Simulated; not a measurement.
Reaction (cleavage of the Si–B bond): `CB([SiH3])Cl` + `O[SiH]` → `[SiH]O[SiH3]` + `CBCl`

Isolated molecules relaxed with PBE0-D4/def2-TZVP; ΔE leaves out vibrations. CCSD(T)/CBS is the MP2 limit (def2-TZVPP, def2-QZVPP) plus CCSD(T) − MP2 in def2-TZVPP, frozen cores. This one scheme is used for every species. DFT in def2-TZVPP.

```csv
level,ΔE (kcal/mol)
LC-ωPBE,-25.4
MP2/def2-SVP,-26.3
```

Q: What does CCSD(T)/CBS give? (An estimate is asked.)

A: Computed: -27.0 kcal/mol. The listed levels differ from it by 1.6, 0.7 kcal/mol.

Largest T1 diagnostic among the species: 0.016.

In def2-TZVPP, CCSD(T) changes the Hartree–Fock value by +7.3 kcal/mol (the triples alone add +1.1 kcal/mol) and MP2 changes it by +5.8 kcal/mol. From r2SCAN to r2SCAN0 (25 % exact exchange), in def2-TZVPP and without D4, ΔE moves by −1.3 kcal/mol. At CCSD(T), def2-SVP lies +2.1 kcal/mol from the extrapolated value and def2-TZVPP −0.1 kcal/mol.

CCSD(T)/CBS has its own doubt, a few kJ/mol and more with outer-core shells, so smaller differences from it don't rank the levels.

Wall-clock times of runs on species here (4 to 10 atoms): LC-wPBE/def2-TZVPP single point, 0.4 s on 4 threads; PBE0-D4/def2-TZVP vibrational analysis (4 runs), 6 s to 7.9 min each on 2 to 4 threads. The processor was Arm Neoverse V2 (where recorded). Some hosts were shared, and the program was a development build.
